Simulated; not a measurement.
The numbers below are computed, except where a source is named.
The californium ion Cf68+, [Ar] 3d10 4s2. Code: a radial shooting solver on a logarithmic mesh with Libxc functionals. Model: non-relativistic Kohn-Sham, exchange-only LDA, spin-polarised, spherical densities, point nucleus. Every spin shell is full or empty, so the densities are truly spherical. Functionals are evaluated on that one density, not self-consistently. Rank these orbital-free kinetic functionals by their error against the exact value of the orbitals, and give that value: Thomas-Fermi, LC94, Perdew 92, Thakkar, Pearson, LKT, DePristo-Kress, Ernzerhof.

Answer. Exact: 25639.1 hartree. From best to worst, with 100 (|E| - |E exact|)/|E exact| (equal figures are ties): DePristo-Kress +0.03, Ernzerhof -0.20, LC94 +0.23, Perdew 92 -0.47, Thakkar -0.48, Pearson -0.75, Thomas-Fermi -4.83, LKT +18.19.

The calculation behind this needed 0.19 s on one thread (processor not recorded).
